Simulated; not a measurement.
`N=CC(F)([SiH3])S` + NH₃ → `NC(F)([SiH3])S` + `C=N`  (substitution at a C–C bond)

Isolated molecules relaxed with PBE0-D4/def2-TZVP; ΔE leaves out vibrations. CCSD(T)/CBS adds triple-zeta CCSD(T) − MP2 to the extrapolated MP2 energy (def2 sets, frozen cores). This one scheme is used for every species. Functionals use def2-TZVPP. Each species was taken in one conformer, which may not be the lowest.

| level | ΔE (kJ/mol) |
| --- | --- |
| ωB97M-V | 30.3 |
| B2PLYP | 30.0 |
| r2SCAN | 34.4 |
| HF/def2-TZVPP | 20.3 |
| MP2/def2-TZVPP | 38.5 |
| HF/def2-QZVPP | 20.8 |
| MP2/def2-QZVPP | 39.4 |
| HF/CBS(def2) | 20.9 |

What does CCSD(T)/CBS give? (Best estimate.)

Computed: +34.8 kJ/mol. The listed levels differ from it by -4.5, -4.8, -0.4, -14.5, 3.7, -14.0, 4.6, -13.9 kJ/mol.

Largest T1 diagnostic among the species: 0.013.

In def2-TZVPP, CCSD(T) changes the Hartree–Fock value by +13.2 kJ/mol (the triples alone add +2.2 kJ/mol) and MP2 changes it by +18.2 kJ/mol. The D4 term adds +4.7 kJ/mol with B3LYP and +2.9 kJ/mol with PBE0; it sums over pairs of atoms, weighted by their polarisabilities, and B3LYP, whose exchange is more repulsive, gets the larger term.

B3LYP here is the variant with VWN-RPA as its local correlation; programs differ in this.

CCSD(T)/CBS has its own doubt, a few kJ/mol and more with outer-core shells, so smaller differences from it don't rank the levels.

Wall times of runs on species here (4 to 12 atoms): PBE0-D4/def2-TZVPP single point (4 runs), 0.46 to 4.3 s each on 2 to 4 threads, plus one NVIDIA H100 GPU for one of the runs; PBE0-D4/def2-TZVP relaxation (4 runs), 2.4 to 80 s each on 2 to 4 threads, plus one NVIDIA H100 GPU for one of the runs. They ran on AMD EPYC 7R13 or Arm Neoverse V1 (where recorded). Some hosts and some GPUs were shared, so the times are rough. The program was a development build.
